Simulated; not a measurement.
The gradient vanishes at this geometry of ReH3.

```xyz
4

Re    -0.0913    -0.1647    -0.0033
H      1.5033     0.3896     0.0421
H     -0.4700     1.4810     0.0066
H     -0.9420    -1.7060    -0.0453
```
Charge 0, spin multiplicity 5.

Question: A frequency calculation with PBE/def2-TZVP with def2 ECPs, unrestricted follows. What does it show?

Answer: First-order saddle, 165i cm⁻¹. Modes (cm⁻¹): 165i, 513, 538, 1751, 1926, 1983. The lowest imaginary mode moves mainly H4, H3, H2. Stepping along it and relaxing lowers the energy by 0.80 kJ/mol: the bonds are kept, in a shape that is pyramidal, angles summing to 349° (that point against this one: sorted bond angles differing by up to 9°), and the point group is then Cs (minimum). At this level the state lies 2.89 kJ/mol above the end found at multiplicity 3. At this point <S²> = 6.02. Spin–orbit coupling is left out, which matters for heavy atoms.
